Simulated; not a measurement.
Problem. A nucleus of charge 84.75 with 85 electrons, 85 electrons, occupied as [Hg] 6p5. Calculated with a radial shooting solver on a logarithmic mesh with Libxc functionals: Dirac Kohn-Sham, LDA (Slater exchange, Perdew-Wang correlation), spin-unpolarised, spherical densities, finite nucleus; open shells fill j = l - 1/2 first; Fermi nuclear charge, rms radius 5.5391 fm. Some entries of the table are withheld. Estimate them.

orbital  occ.  eigenvalue (hartree)  r(max) (bohr)
1s1/2       2             -3488.694       0.009353
2s1/2       2             -631.2101        0.05483
2p1/2       2             -607.4633        0.03984
2p3/2       4             -513.3687        0.04788
3s1/2       2                   (1)         0.1543
3p1/2       2             -142.8446         0.1434
3p3/2       4             -121.6555         0.1596
3d3/2       4             -103.7634         0.1235
3d5/2       6             -99.29855         0.1279
4s1/2       2             -35.98318         0.3457
4p1/2       2             -31.20954         0.3425
4p3/2       4             -25.91711         0.3750
4d3/2       4                   (2)         0.3648
4d5/2       6                   (3)         0.3746
4f5/2       6              -6.97726            (4)
4f7/2       8              -6.74328            (5)
5s1/2       2              -6.60759         0.7408
5p1/2       2              -4.89971            (6)
5p3/2       4              -3.81997            (7)
5d3/2       4                   (8)         0.9581
5d5/2       6                   (9)         0.9869
6s1/2       2              -0.61682          1.733
6p1/2       2              -0.24809          2.010
6p3/2       3              -0.14675          2.308

Solution. 
(1) 3s1/2 eigenvalue (hartree): -153.7046
(2) 4d3/2 eigenvalue (hartree): -18.12548
(3) 4d5/2 eigenvalue (hartree): -17.13803
(4) 4f5/2 r(max) (bohr): 0.3267
(5) 4f7/2 r(max) (bohr): 0.3311
(6) 5p1/2 r(max) (bohr): 0.7713
(7) 5p3/2 r(max) (bohr): 0.8466
(8) 5d3/2 eigenvalue (hartree): -1.39292
(9) 5d5/2 eigenvalue (hartree): -1.25284

The calculation behind this took 0.17 s of wall time on one thread (processor not recorded).
